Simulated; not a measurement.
Nudged elastic band run: ClFGe2H6O

The input (input.yaml):

```yaml
crystal:
  periodic: [false, false, false]
  atoms:
    - { symbol: Ge, position_ang: [-0.418526, 0.031844, 0.336507] }
    - { symbol: Ge, position_ang: [-0.244883, 0.208572, 2.762519] }
    - { symbol: H, position_ang: [-0.800168, -1.072645, 3.421609] }
    - { symbol: H, position_ang: [1.239696, 0.433245, 3.126001] }
    - { symbol: H, position_ang: [-1.091249, 1.436828, 3.185163] }
    - { symbol: F, position_ang: [1.128383, -0.638816, -0.321073] }
    - { symbol: O, position_ang: [-0.478151, 1.705381, -0.295873] }
    - { symbol: H, position_ang: [-0.57414, 1.716216, -1.26769] }
    - { symbol: H, position_ang: [-1.49061, -0.864018, -0.351117] }
    - { symbol: Cl, position_ang: [1.52478, -2.880023, 1.648396] }
    - { symbol: H, position_ang: [1.594867, -1.964784, 0.699056] }
basis:
  gaussian: { orbitals: def2-SVP }
hamiltonian:
  xc: pbe
neb:
  order_check: false
  images: 7
  f_tol: 0.05
  max_iterations: 60
  final_atoms:
    - { symbol: Ge, position_ang: [-0.30286149, -0.69499011, -0.83954176] }
    - { symbol: Ge, position_ang: [0.70128193, 0.37461757, 3.16269898] }
    - { symbol: H, position_ang: [-0.64870956, -0.1131895, 2.5592059] }
    - { symbol: H, position_ang: [0.48930798, 0.54950693, 4.6872736] }
    - { symbol: H, position_ang: [1.07815914, 1.72903548, 2.52476499] }
    - { symbol: F, position_ang: [1.17536132, -0.11565021, -0.08354599] }
    - { symbol: O, position_ang: [-1.65777558, 0.16011617, -0.09033513] }
    - { symbol: H, position_ang: [-1.60275768, 0.11426495, 0.8871607] }
    - { symbol: H, position_ang: [-0.28039736, -0.38740625, -2.34353516] }
    - { symbol: Cl, position_ang: [-0.34507616, -2.81338548, -0.41240208] }
    - { symbol: H, position_ang: [1.78346647, -0.69111956, 2.89175393] }
  initial_path:
    images:
      - { positions_ang: [[-0.418526, 0.031844, 0.336507], [-0.244883, 0.208572, 2.762519], [-0.800168, -1.072645, 3.421609], [1.239696, 0.433245, 3.126001], [-1.091249, 1.436828, 3.185163], [1.128383, -0.638816, -0.321073], [-0.478151, 1.705381, -0.295873], [-0.57414, 1.716216, -1.26769], [-1.49061, -0.864018, -0.351117], [1.52478, -2.880023, 1.648396], [1.594867, -1.964784, 0.699056]] }
      - { positions_ang: [[-0.29868106, 0.01911609, 0.25165931], [-0.20089287, 0.16336307, 2.75780265], [-0.97517066, -0.89279436, 3.36634928], [1.16636874, 0.07797413, 3.17624741], [-0.74996834, 1.44029715, 3.20228585], [1.26352236, -0.49810811, -0.36231365], [-0.53345858, 1.63885769, -0.38535488], [-0.84366694, 1.59556068, -1.18026736], [-1.28856939, -0.9655294, -0.39672222], [1.46240221, -2.67027011, 1.45743606], [1.38811354, -1.79666682, 1.05637555]] }
      - { positions_ang: [[-0.17883613, 0.00638817, 0.16681162], [-0.15690275, 0.11815414, 2.7530863], [-1.15017332, -0.71294371, 3.31108956], [1.09304147, -0.27729675, 3.22649381], [-0.40868768, 1.4437663, 3.21940871], [1.39866171, -0.35740023, -0.40355431], [-0.58876617, 1.57233438, -0.47483676], [-1.11319387, 1.47490536, -1.09284472], [-1.08652878, -1.0670408, -0.44232743], [1.40002442, -2.46051723, 1.26647612], [1.18136008, -1.62854964, 1.41369509]] }
      - { positions_ang: [[-0.05899119, -0.00633974, 0.08196393], [-0.11291262, 0.07294521, 2.74836996], [-1.32517598, -0.53309307, 3.25582984], [1.01971421, -0.63256762, 3.27674022], [-0.06740703, 1.44723545, 3.23653156], [1.53380107, -0.21669234, -0.44479496], [-0.64407375, 1.50581108, -0.56431864], [-1.38272081, 1.35425005, -1.00542207], [-0.88448817, -1.16855221, -0.48793265], [1.33764663, -2.25076434, 1.07551618], [0.97460662, -1.46043246, 1.77101464]] }
      - { positions_ang: [[0.06085375, -0.01906765, -0.00288376], [-0.06892249, 0.02773628, 2.74365361], [-1.50017864, -0.35324243, 3.20057012], [0.94638695, -0.98783849, 3.32698663], [0.27387363, 1.4507046, 3.25365442], [1.66894042, -0.07598445, -0.48603562], [-0.69938133, 1.43928777, -0.65380052], [-1.65224774, 1.23359473, -0.91799943], [-0.68244755, -1.27006361, -0.53353786], [1.27526884, -2.04101146, 0.88455624], [0.76785317, -1.29231528, 2.12833418]] }
      - { positions_ang: [[-0.03007506, -0.18804827, -0.21204826], [0.12362861, 0.1144566, 2.84841495], [-1.28731137, -0.2932292, 3.04022906], [0.83211721, -0.60350214, 3.66705837], [0.47494501, 1.52028732, 3.07143206], [1.54554565, -0.08590089, -0.38541321], [-0.93897989, 1.11949487, -0.51293418], [-1.63987523, 0.95376228, -0.4667094], [-0.58193501, -1.04939927, -0.98603719], [0.87018259, -2.23410496, 0.56031666], [1.02175649, -1.14201635, 2.31918912]] }
      - { positions_ang: [[-0.12100387, -0.35702888, -0.42121276], [0.31617972, 0.20117692, 2.9531763], [-1.0744441, -0.23321597, 2.87988801], [0.71784746, -0.21916578, 4.00713011], [0.67601639, 1.58987004, 2.88920971], [1.42215087, -0.09581733, -0.2847908], [-1.17857845, 0.79970197, -0.37206783], [-1.62750271, 0.67392984, -0.01541936], [-0.48142246, -0.82873493, -1.43853651], [0.46509634, -2.42719847, 0.23607708], [1.27565982, -0.99171742, 2.51004406]] }
      - { positions_ang: [[-0.21193268, -0.52600949, -0.63037726], [0.50873082, 0.28789725, 3.05793764], [-0.86157683, -0.17320273, 2.71954696], [0.60357772, 0.16517058, 4.34720186], [0.87708776, 1.65945276, 2.70698735], [1.2987561, -0.10573377, -0.18416839], [-1.41817701, 0.47990907, -0.23120148], [-1.6151302, 0.39409739, 0.43587067], [-0.38090991, -0.60807059, -1.89103584], [0.06001009, -2.62029198, -0.0881625], [1.52956314, -0.84141849, 2.700899]] }
      - { positions_ang: [[-0.30286149, -0.69499011, -0.83954176], [0.70128193, 0.37461757, 3.16269898], [-0.64870956, -0.1131895, 2.5592059], [0.48930798, 0.54950693, 4.6872736], [1.07815914, 1.72903548, 2.52476499], [1.17536132, -0.11565021, -0.08354599], [-1.65777558, 0.16011617, -0.09033513], [-1.60275768, 0.11426495, 0.8871607], [-0.28039736, -0.38740625, -2.34353516], [-0.34507616, -2.81338548, -0.41240208], [1.78346647, -0.69111956, 2.89175393]] }
```

Run as:

```bash
$ dft run input.yaml --threads 4 --pin off --max-ram 5120MiB --backend cpu --events-out ev --progress --plain --runs-dir out
```

Output, in part (warnings, iteration lines, the closing report on the highest movable image, with atoms numbered from 0):

```
NEB end point (image 0): max|allowed force component| = 1.371e-2 eV/Å (the criterion of neb.relax_end_points is 1.000e-2)
NEB end point (image 8): max|allowed force component| = 3.063e-2 eV/Å (the criterion of neb.relax_end_points is 1.000e-2)
NEB iter   1: max|band force component| = 7.110e1 eV/Å  barrier→ = 18.5995 eV  barrier← = 18.9454 eV  Δτ_max = 0.2000 Å  (253 SCF iters)
NEB iter   2: max|band force component| = 9.056e0 eV/Å  barrier→ = 4.7349 eV  barrier← = 5.0808 eV  Δτ_max = 0.2000 Å  (230 SCF iters)
NEB iter   3: max|band force component| = 5.592e0 eV/Å  barrier→ = 1.9858 eV  barrier← = 2.3317 eV  Δτ_max = 0.2000 Å  (221 SCF iters)
NEB iter   4: max|band force component| = 3.121e0 eV/Å  barrier→ = 1.3620 eV  barrier← = 1.7079 eV  Δτ_max = 0.2000 Å  (222 SCF iters)
NEB iter   5: max|band force component| = 1.959e0 eV/Å  barrier→ = 1.2660 eV  barrier← = 1.6118 eV  Δτ_max = 0.2000 Å  (217 SCF iters)
NEB iter   6: max|band force component| = 1.158e0 eV/Å  barrier→ = 1.3393 eV  barrier← = 1.6852 eV  Δτ_max = 0.2000 Å  (214 SCF iters)
NEB iter   7: max|band force component| = 3.954e0 eV/Å  barrier→ = 1.2624 eV  barrier← = 1.6083 eV  Δτ_max = 0.1003 Å  (205 SCF iters)
NEB iter   8: max|band force component| = 1.859e0 eV/Å  barrier→ = 1.0488 eV  barrier← = 1.3947 eV  Δτ_max = 0.1938 Å  (193 SCF iters)
NEB iter   9: max|band force component| = 2.678e0 eV/Å  barrier→ = 0.9971 eV  barrier← = 1.3430 eV  Δτ_max = 0.1003 Å  (194 SCF iters)
NEB iter  10: max|band force component| = 5.119e-1 eV/Å  barrier→ = 1.0773 eV  barrier← = 1.4231 eV  Δτ_max = 0.2000 Å  (194 SCF iters)
NEB iter  11: max|band force component| = 4.327e-1 eV/Å  barrier→ = 0.9969 eV  barrier← = 1.3428 eV  CI = image 4  Δτ_max = 0.2000 Å  (199 SCF iters)
NEB iter  12: max|band force component| = 7.665e-1 eV/Å  barrier→ = 1.1215 eV  barrier← = 1.4674 eV  CI = image 4  Δτ_max = 0.1039 Å  (196 SCF iters)
NEB iter  13: max|band force component| = 8.579e-1 eV/Å  barrier→ = 1.2106 eV  barrier← = 1.5565 eV  CI = image 4  Δτ_max = 0.2000 Å  (189 SCF iters)
NEB iter  14: max|band force component| = 1.039e0 eV/Å  barrier→ = 1.3901 eV  barrier← = 1.7360 eV  CI = image 4  Δτ_max = 0.1999 Å  (195 SCF iters)
NEB iter  15: max|band force component| = 1.077e0 eV/Å  barrier→ = 1.5927 eV  barrier← = 1.9386 eV  CI = image 4  Δτ_max = 0.2000 Å  (202 SCF iters)
NEB iter  16: max|band force component| = 6.667e-1 eV/Å  barrier→ = 1.8412 eV  barrier← = 2.1871 eV  CI = image 4  Δτ_max = 0.2000 Å  (202 SCF iters)
NEB iter  17: max|band force component| = 5.193e-1 eV/Å  barrier→ = 1.8947 eV  barrier← = 2.2406 eV  CI = image 4  Δτ_max = 0.1827 Å  (197 SCF iters)
NEB iter  18: max|band force component| = 4.405e-1 eV/Å  barrier→ = 1.8717 eV  barrier← = 2.2176 eV  CI = image 4  Δτ_max = 0.1115 Å  (201 SCF iters)
NEB iter  19: max|band force component| = 2.632e-1 eV/Å  barrier→ = 1.8482 eV  barrier← = 2.1940 eV  CI = image 4  Δτ_max = 0.1199 Å  (187 SCF iters)
NEB iter  20: max|band force component| = 3.047e-1 eV/Å  barrier→ = 1.8293 eV  barrier← = 2.1751 eV  CI = image 4  Δτ_max = 0.0588 Å  (195 SCF iters)
NEB iter  21: max|band force component| = 2.140e-1 eV/Å  barrier→ = 1.8232 eV  barrier← = 2.1691 eV  CI = image 4  Δτ_max = 0.0587 Å  (190 SCF iters)
NEB iter  22: max|band force component| = 1.184e-1 eV/Å  barrier→ = 1.8194 eV  barrier← = 2.1653 eV  CI = image 4  Δτ_max = 0.0587 Å  (190 SCF iters)
NEB iter  23: max|band force component| = 7.840e-2 eV/Å  barrier→ = 1.8168 eV  barrier← = 2.1627 eV  CI = image 4  Δτ_max = 0.0587 Å  (186 SCF iters)
NEB iter  24: max|band force component| = 2.026e-1 eV/Å  barrier→ = 1.8159 eV  barrier← = 2.1618 eV  CI = image 4  Δτ_max = 0.0293 Å  (178 SCF iters)
NEB iter  25: max|band force component| = 1.353e-1 eV/Å  barrier→ = 1.8156 eV  barrier← = 2.1615 eV  CI = image 4  Δτ_max = 0.0293 Å  (186 SCF iters)
NEB iter  26: max|band force component| = 5.835e-2 eV/Å  barrier→ = 1.8156 eV  barrier← = 2.1615 eV  CI = image 4  Δτ_max = 0.0585 Å  (180 SCF iters)
NEB iter  27: max|band force component| = 4.040e-2 eV/Å  barrier→ = 1.8156 eV  barrier← = 2.1615 eV  CI = image 4  Δτ_max = 0.0000 Å  (382 SCF iters)
Total energy: -130371.67225052 eV, -4791.0705861131 hartree
Atom 0 at     0.237293    -0.356710    -0.006641 Å, force    -0.007895     0.002906    -0.005453 eV/Å
Atom 1 at    -0.100273     0.075209     2.714941 Å, force     0.001970     0.001491     0.001592 eV/Å
Atom 2 at    -1.645989     0.077914     2.757594 Å, force    -0.001051    -0.000485    -0.001165 eV/Å
Atom 3 at     0.458362    -0.757874     3.905127 Å, force    -0.000773     0.000110     0.000110 eV/Å
Atom 4 at     0.510723     1.489960     2.700015 Å, force    -0.001159    -0.000140     0.000640 eV/Å
Atom 5 at     1.741272     0.345034    -0.532035 Å, force     0.002684     0.000852     0.000060 eV/Å
Atom 6 at    -0.747504     1.171466     0.068722 Å, force     0.005814     0.002405    -0.000551 eV/Å
Atom 7 at    -1.688154     0.974536    -0.107376 Å, force    -0.001006    -0.004615     0.000470 eV/Å
Atom 8 at    -0.526737    -1.296929    -0.964115 Å, force    -0.001278    -0.000284     0.000617 eV/Å
Atom 9 at     1.499740    -2.445511     0.804201 Å, force    -0.001577     0.001829    -0.000457 eV/Å
Atom 10 at     0.651266    -1.165296     1.603066 Å, force     0.004271    -0.004070     0.004136 eV/Å
Dipole moment:    -0.793257     0.124242     0.192472 e Å
```

The forces met the threshold. Neighbouring images differ by up to 1.5 eV, so the band resolves the path poorly. A vibrational analysis at the climbing image gives one clearly imaginary mode, 740i cm⁻¹: a first-order saddle point. The orbitals stay closed-shell, which can raise the energy where a bond breaks towards radicals; this wasn't checked here.

Final band (atoms are numbered from 1 in the order of the input):

| image | path coordinate (Å) | energy (kJ/mol) | Ge1–Ge2 (Å) | Cl10–H11 (Å) | Ge1–Cl10 (Å) |
| --- | --- | --- | --- | --- | --- |
| 0 | 0.00 | 0.0 | 2.44 | 1.32 | 3.74 |
| 1 | 1.59 | 2.6 | 2.44 | 1.32 | 3.58 |
| 2 | 3.17 | 10.9 | 2.43 | 1.31 | 3.54 |
| 3 | 4.76 | 45.8 | 2.44 | 1.31 | 3.36 |
| 4 | 6.34 | 175.2 | 2.78 | 1.73 | 2.57 |
| 5 | 7.88 | 31.2 | 3.65 | 2.34 | 2.19 |
| 6 | 9.42 | -20.4 | 4.35 | 2.90 | 2.16 |
| 7 | 10.96 | -30.4 | 4.29 | 3.53 | 2.16 |
| 8 | 12.50 | -33.4 | 4.26 | 4.47 | 2.16 |

Run time: 5.6 min on 4 threads of Intel(R) Xeon(R) Platinum 8259CL CPU @ 2.50GHz (Skylake/Cascade Lake) (shared host), peak memory 0.25 GiB.
